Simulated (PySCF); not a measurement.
Solvent effects on NMR parameters

Structure with atom numbers: `[CH3:1][CH2:2][CH2:3][CH2:4][N+:5](=[O:6])[O-:7]`; H(Xn) means a hydrogen on atom n.

GIAO PBE0/pcSseg-1 in PySCF 2.14 on one PBE0-D3(BJ)/def2-SVP conformer, non-relativistic, equivalent nuclei averaged. Solvents enter as an IEF-PCM continuum (chloroform with ε = 4.7, tetrahydrofuran with ε = 7.4) around the gas-phase geometry. Shifts are referred to TMS computed in the same medium.

In chloroform, δ in ppm: C4 77.2, C3 32.9, C2 20.3, C1 12.4, H(C4) 4.39, H(C3) 1.96, H(C2) 1.34, H(C1) 1.05. Dipole moment 4.26 D.

Q: How does each δ change in the more polar medium?

A: 
| atoms | environment | Δδ, tetrahydrofuran |
| --- | --- | --- |
| C4 | sp3 CH2 bonded to N | +0.4 |
| C3 | sp3 CH2 | +0.2 |
| C2 | sp3 CH2 | +0.1 |
| C1 | methyl carbon | +0.1 |
| H(C4) | hydrogen on an sp3 CH2 bonded to N | +0.04 |
| H(C3) | hydrogen on an sp3 CH2 | +0.02 |
| H(C2) | hydrogen on an sp3 CH2 | -0.01 |
| H(C1) | hydrogen on a methyl carbon | 0.00 |

Changes are relative to chloroform. The dipole moment becomes 4.36 D in tetrahydrofuran.

Q: Which nuclei move most (in ppm), and what does the model miss?

A: C4 (sp3 CH2 bonded to N, +0.4 ppm) in tetrahydrofuran. A continuum only polarises the solute; specific hydrogen bonds, the anisotropy of aromatic solvents and changes of geometry or conformer are outside it.

Timing: of two timed runs behind this (PBE0/pcSseg-1 NMR shielding; inputs of 16 atoms), the shorter needed 17 s of wall time and the longer 19 s, on one thread of Arm Neoverse V1. The hosts were shared, so the times are rough.
